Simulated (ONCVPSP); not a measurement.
**Pseudopotential generation for Rh (Z = 45): ONCV, LDA (Perdew-Zunger), scalar-relativistic.**

ONCVPSP 4.0.1 was run on this input:

```
# ATOM AND REFERENCE CONFIGURATION
# atsym  z   nc   nv     iexc    psfile
  Rh 45.00    8    1        3      upf
#
#   n    l    f
    1    0    2.00
    2    0    2.00
    2    1    6.00
    3    0    2.00
    3    1    6.00
    3    2   10.00
    4    0    2.00
    4    1    6.00
    4    2    7.00
#
# PSEUDOPOTENTIAL AND OPTIMIZATION
# lmax
    2
#
#   l,   rc,      ep,       ncon, nbas, qcut
    0    1.50    0.47    5    9    3.60
    1    1.75    0.26    5    8    5.60
    2    1.60    0.00    3    8   10.10
#
# LOCAL POTENTIAL
# lloc, lpopt,  rc(5),   dvloc0
    4    2    1.00    1.00
#
# VANDERBILT-KLEINMAN-BYLANDER PROJECTORs
# l, nproj, debl
    0    1    2.50
    1    2    1.20
    2    2    3.30
#
# MODEL CORE CHARGE
# icmod, fcfact, rcfact
    3    5.25    1.70
#
# LOG DERIVATIVE ANALYSIS
# epsh1, epsh2, depsh
   -2.00    5.00    0.02
#
# OUTPUT GRID
# rlmax, drl
    6.00    0.01
#
# TEST CONFIGURATIONS
# ncnf
    4
# nvcnf
#   n    l    f
    2
    4    2    8.00
    5    0    1.00
#
    1
    4    2    8.00
#
    1
    4    2    6.00
#
    1
    4    2    9.00
#
```

Command:

```bash
oncvpsp.x < Rh.dat > Rh.out
```

Output (shortened: citation, most of the input echo, consistency checks and plot data are left out):

```
ONCVPSP  (Optimized Norm-Conservinng Vanderbilt PSeudopotential)
scalar-relativistic version 4.0.1

#   n    l    f        energy (Ha)
    1    0    2.00    -8.4634910E+02
    2    0    2.00    -1.2339922E+02
    2    1    6.00    -1.1074803E+02
    3    0    2.00    -2.2672339E+01
    3    1    6.00    -1.8513291E+01
    3    2   10.00    -1.1841486E+01
    4    0    2.00    -3.8049452E+00
    4    1    6.00    -2.6232359E+00
    4    2    7.00    -9.5501038E-01

Reference configufation results
  iterations    23
  all-electron total energy (Ha)   -4.77848730D+03

Begin loop to  construct optimized pseudo wave functions
and semi-local pseudopoentials for all angular momenta

   Wellstate for l =  0  n =  6
     eigenvalue =   0.4700
     asymptotic potential =   0.9700
     half-point radius =  3.1987

Calculating optimized projector #   1

 for l=   0

    Fraction of norm inside rc  0.048490
    Optimizing pswf for qcut=   3.60 a_B^-1,  ecut=   6.47 Ha

optimize: ERROR ps0norm > uunorm, code will stop
```

The run stopped because the continuity conditions at rc already need more norm inside rc than the all-electron wave has, so norm conservation cannot be met.

The run took about 0.29 s on one core of a shared server CPU.
